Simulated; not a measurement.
Values are calculated unless marked as measured or tabulated.
Cf3+, configuration [Hg] 5f9 6p5.5 7p0.5 (fractional occupations, a model configuration).

Code: a radial shooting solver on a logarithmic mesh with Libxc functionals. Model: scalar-relativistic Kohn-Sham, SCAN, spin-unpolarised, spherical densities, finite nucleus; meta-GGA in the generalised Kohn-Sham scheme; Fermi nuclear charge, rms radius 5.84 fm (estimated from 0.836 A^(1/3) + 0.57 fm).

Energy parts (hartree):
total: -32915.5355
kinetic: 39791.9303
electron-nucleus: -84204.8219
Hartree: 12027.5582
exchange-correlation: -530.2020

Orbitals (lengths in bohr, moments of r in powers of bohr):
orbital  occ.  eigenvalue (hartree)      <r>       <r^4>
1s          2             -4985.414  0.01240   1.390e-07
2s          2             -957.9129  0.05196  0.00001839
2p          6             -777.1436  0.04935  0.00001795
3s          2             -248.2230   0.1342   0.0006458
3p          6             -198.6075   0.1400   0.0008122
3d         10             -159.5198   0.1279   0.0006349
4s          2             -66.73877   0.2888     0.01262
4p          6             -50.52591   0.3136     0.01809
4d         10             -35.57060   0.3245     0.02239
4f         14             -20.30464   0.3157     0.02340
5s          2             -16.15301   0.5900      0.2105
5p          6             -11.00532   0.6659      0.3508
5d         10              -5.92744   0.7701      0.6790
6s          2              -3.21755    1.290       4.913
6p        5.5              -1.99973    1.588       11.64
5f          9              -1.32158    1.113       4.370
7p        0.5              -0.65551    3.786       348.9

The highest occupied level is 7p at -17.837 eV. Summed over all electrons, <r^2> = 55.17 bohr^2, which gives a Langevin (diamagnetic) susceptibility term of -43.7 x 10^-6 cm^3/mol. The density falls to 0.001 e/bohr^3 at r = 3.96 bohr.

Empty levels of this run are not shown, since the potential may be unsettled where no density lies.

Timing: the calculation behind this took 0.13 s on one thread (processor not recorded).
